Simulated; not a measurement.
Ru XIV, 31 electrons, occupied as [Ar] 3d10 4s1 4p1 5p1 (not the ground configuration).

Method: scalar-relativistic Kohn-Sham, exchange-only B88, spin-polarised, spherical densities, finite nucleus; open shells are filled with parallel spins first (spin-orbit coupling, left out, can overturn this in heavy ions); Fermi nuclear charge, rms radius 4.4809 fm; computed with a radial shooting solver on a logarithmic mesh with Libxc functionals.

Energy parts (eV):
part                   energy
total             -121535.790
kinetic            125778.715
electron-nucleus  -283927.704
Hartree             39951.750
exchange            -3338.551

Orbitals (lengths in bohr, moments of r in powers of bohr; r(90%) holds 90 % of the orbital's charge):
orbital	occ.	eigenvalue (eV)	<r>	r(90%)
1s up	1	-22244.72	0.03343	0.0599
1s down	1	-22243.96	0.03343	0.0599
2s up	1	-3452.546	0.1456	0.225
2s down	1	-3452.068	0.1456	0.225
2p up	3	-3124.625	0.1268	0.207
2p down	3	-3123.994	0.1268	0.207
3s up	1	-841.6363	0.3998	0.589
3s down	1	-840.5663	0.3993	0.588
3p up	3	-733.5748	0.3990	0.601
3p down	3	-732.3965	0.3984	0.599
3d up	5	-560.3495	0.3771	0.598
3d down	5	-559.1532	0.3760	0.595
4s up	1	-326.6470	0.8969	1.27
4s down	0	-318.3559	0.8932	1.27
4p up	1	-290.9563	0.9378	1.34
4p down	0	-282.5310	0.9345	1.34
5p up	1	-157.8201	1.709	2.38

The highest occupied level is 5p up at -157.82 eV. The configuration is held as typed, so some empty levels lie below it. The density falls to 0.001 e/bohr^3 at r = 2.77 bohr. Summed over all electrons, <r^2> = 8.491 bohr^2, which gives a Langevin (diamagnetic) susceptibility term of -6.73 x 10^-6 cm^3/mol.

Run time: the run behind this took 0.19 s of wall time on one thread (processor not recorded).
